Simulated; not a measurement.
Neutral darmstadtium, 110 electrons, occupied as [Rn] 5f14 6d10 (a chosen configuration; the ground configuration is not known).

All-electron calculation, scalar-relativistic Kohn-Sham, SCAN, spin-unpolarised, spherical densities, finite nucleus; meta-GGA in the generalised Kohn-Sham scheme; Fermi nuclear charge, rms radius 6.05 fm (estimated from 0.836 A^(1/3) + 0.57 fm). Program: a radial shooting solver on a logarithmic mesh with Libxc functionals.

Energy parts (eV):
part                       energy
total                 -1215829.33
kinetic                1584246.11
electron-nucleus      -3218341.82
Hartree                 436235.80
exchange-correlation    -17969.42

Orbitals (lengths in bohr, moments of r in powers of bohr; r(max) is where P^2 peaks):
| orbital | occ. | eigenvalue (eV) | <r^4> | <r^2> | r(max) |
|---|---|---|---|---|---|
| 1s | 2 | -183092.7 | 6.992e-08 | 0.0001500 | 0.005533 |
| 2s | 2 | -36978.11 | 8.608e-06 | 0.002184 | 0.03553 |
| 2p | 6 | -28140.74 | 0.00001010 | 0.002232 | 0.03263 |
| 3s | 2 | -9871.555 | 0.0003054 | 0.01417 | 0.1025 |
| 3p | 6 | -7501.973 | 0.0004420 | 0.01679 | 0.1104 |
| 3d | 10 | -6001.700 | 0.0003559 | 0.01432 | 0.09155 |
| 4s | 2 | -2792.463 | 0.005725 | 0.06342 | 0.2274 |
| 4p | 6 | -2024.039 | 0.009102 | 0.07937 | 0.2528 |
| 4d | 10 | -1450.311 | 0.01112 | 0.08575 | 0.2556 |
| 4f | 14 | -910.7387 | 0.01029 | 0.07810 | 0.2162 |
| 5s | 2 | -704.5525 | 0.08490 | 0.2477 | 0.4549 |
| 5p | 6 | -451.7107 | 0.1516 | 0.3286 | 0.5190 |
| 5d | 10 | -244.3639 | 0.2645 | 0.4245 | 0.5708 |
| 6s | 2 | -115.7497 | 1.617 | 1.070 | 0.9140 |
| 5f | 14 | -54.4987 | 0.7542 | 0.6605 | 0.6380 |
| 6p | 6 | -51.3558 | 4.404 | 1.723 | 1.111 |
| 6d | 10 | -5.0273 | 43.94 | 4.680 | 1.504 |

The highest occupied level is 6d at -5.027 eV. The density falls to 0.001 e/bohr^3 at r = 4.39 bohr. The electron density at the nucleus is 3.361e+07 e/bohr^3 (large components only). Summed over all electrons, <r^2> = 78.08 bohr^2, which gives a Langevin (diamagnetic) susceptibility term of -61.8 x 10^-6 cm^3/mol.

Empty levels of this run are not shown, since the potential may be unsettled where no density lies.

Timing: the run behind this took 0.25 s on one thread (processor not recorded).
